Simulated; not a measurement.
Ionisation ladder of rutherfordium, from Rf I to Rf VIII. Each ion is in the ground configuration listed by NIST, and IE = E(next ion) - E(this ion). All-electron calculation, Dirac Kohn-Sham, LDA (Slater exchange, Perdew-Wang correlation), spin-unpolarised, spherical densities, finite nucleus; open shells fill j = l - 1/2 first; Fermi nuclear charge, rms radius 5.95 fm (estimated from 0.836 A^(1/3) + 0.57 fm). Program: a radial shooting solver on a logarithmic mesh with Libxc functionals.

[
 {"species": "Rf I", "configuration": "[Rn] 5f14 6d2 7s2", "E (hartree)": "-38694.4446", "IE, Delta-SCF (eV)": "6.273", "-e(HOMO) (eV)": "2.617", "HOMO": "6d3/2", "<r> HOMO (bohr)": "2.68", "IE, NIST (eV)": "6.02", "kind": "theory", "error (eV)": "+0.253"},
 {"species": "Rf II", "configuration": "[Rn] 5f14 6d1 7s2", "E (hartree)": "-38694.2140", "IE, Delta-SCF (eV)": "14.735", "-e(HOMO) (eV)": "10.249", "HOMO": "6d3/2", "<r> HOMO (bohr)": "2.35", "IE, NIST (eV)": "14.35", "kind": "theory", "error (eV)": "+0.385"},
 {"species": "Rf III", "configuration": "[Rn] 5f14 7s2", "E (hartree)": "-38693.6725", "IE, Delta-SCF (eV)": "24.460", "-e(HOMO) (eV)": "20.625", "HOMO": "7s1/2", "<r> HOMO (bohr)": "2.82", "IE, NIST (eV)": "23.84", "kind": "theory", "error (eV)": "+0.620"},
 {"species": "Rf IV", "configuration": "[Rn] 5f14 7s1", "E (hartree)": "-38692.7736", "IE, Delta-SCF (eV)": "32.264", "-e(HOMO) (eV)": "28.347", "HOMO": "7s1/2", "<r> HOMO (bohr)": "2.69", "IE, NIST (eV)": "31.87", "kind": "theory", "error (eV)": "+0.394"},
 {"species": "Rf V", "configuration": "[Rn] 5f14", "E (hartree)": "-38691.5880", "IE, Delta-SCF (eV)": "64.071", "-e(HOMO) (eV)": "54.707", "HOMO": "5f7/2", "<r> HOMO (bohr)": "0.947", "IE, NIST (eV)": "64", "kind": "theory", "error (eV)": "+0.071"},
 {"species": "Rf VI", "configuration": "[Rn] 5f13", "E (hartree)": "-38689.2334", "IE, Delta-SCF (eV)": "83.582", "-e(HOMO) (eV)": "73.636", "HOMO": "5f7/2", "<r> HOMO (bohr)": "0.920", "IE, NIST (eV)": "77", "kind": "theory", "error (eV)": "+6.582"},
 {"species": "Rf VII", "configuration": "[Rn] 5f12", "E (hartree)": "-38686.1618", "IE, Delta-SCF (eV)": "104.17", "-e(HOMO) (eV)": "93.707", "HOMO": "5f7/2", "<r> HOMO (bohr)": "0.897", "IE, NIST (eV)": "102", "kind": "theory", "error (eV)": "+2.2"},
 {"species": "Rf VIII", "configuration": "[Rn] 5f11", "E (hartree)": "-38682.3335", "IE, Delta-SCF (eV)": "125.75", "-e(HOMO) (eV)": "114.80", "HOMO": "5f7/2", "<r> HOMO (bohr)": "0.877", "IE, NIST (eV)": "119", "kind": "theory", "error (eV)": "+6.7"}
]

Reference values: NIST Atomic Spectra Database (exp. = measured, semi-emp. = semi-empirical, theory = theoretical value adopted there). The ionisation energy per charge of the ion left behind rises most, in proportion, at Rf V ([Rn] 5f14), from 8.066 to 12.814 eV. Spin polarisation and multiplet splitting are left out, so open shells lie too high by an amount that depends on their filling.

Beside tabulated values, note that spin-unpolarised runs miss the spin-polarisation part of the exchange energy of open shells.

Time and hardware: 9 timed runs behind this needed 0.2 to 3.9 s of wall time each (median 0.22 s), on one thread (processor not recorded).
